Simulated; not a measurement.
`[OH][SnH]([F])[CH2]Cl` + HI → `ClCI` + `[OH][SnH2][F]`  (substitution at a C–Sn bond)

Gas-phase electronic energies from the program, PBE0-D4/def2-TZVP geometries. CCSD(T)/CBS is the MP2 limit (def2-TZVPP, def2-QZVPP) plus CCSD(T) − MP2 in def2-TZVPP, frozen cores. DFT in def2-TZVPP. HSE06 is defined as in plane-wave codes. Elements past krypton have def2 core potentials. For I, Sn outer-core shells are correlated without core-valence functions, which leaves a few kJ/mol of doubt a bond. One conformer a species, not always the lowest.

| level | ΔE (kcal/mol) | difference from CCSD(T)/CBS |
| --- | --- | --- |
| revPBE-D4 | 7.8 | -1.5 |
| BLYP-D4 | 7.9 | -1.4 |
| r2SCANh-D4 | 9.1 | -0.2 |
| HSE06-D4 | 8.8 | -0.5 |
| CAM-B3LYP-D4 | 9.2 | -0.1 |
| ωB97M-V | 9.4 | 0.1 |
| r2SCANh | 8.9 | -0.4 |
| r2SCAN0 | 9.1 | -0.2 |
| BHLYP | 8.5 | -0.8 |
| HF/CBS(def2) | 8.1 | -1.2 |
| CCSD(T)/CBS | 9.3 | 0 |

Largest T1 diagnostic among the species: 0.014.

Leaving LDA and LC-ωPBE aside and taking each functional with its dispersion term where it has one, the values spread over 1.6 kcal/mol, from revPBE-D4 to ωB97M-V. LDA lies +1.2 kcal/mol from PBE without D4. From BLYP to BHLYP (50 % exact exchange), in def2-TZVPP and without D4, ΔE moves by +1.2 kcal/mol.

CCSD(T)/CBS has its own doubt, a few kJ/mol and more with outer-core shells, so smaller differences from it don't rank the levels.

Wall-clock times of runs on species here (2 to 9 atoms): revPBE-D4/def2-TZVPP single point (4 runs), 0.3 to 2 s each; B3LYP-D4/def2-TZVPP single point (4 runs), 0.4 to 4.9 s each; B97M-V/def2-TZVPP single point (4 runs), 0.9 to 10 s each; PBE0-D4/def2-TZVP vibrational analysis (4 runs), 3.6 s to 2.9 min each. They ran on 2 to 4 threads of AMD EPYC 7R13 or Arm Neoverse V1 (where recorded). Some hosts were shared with other jobs. The program was a development build.
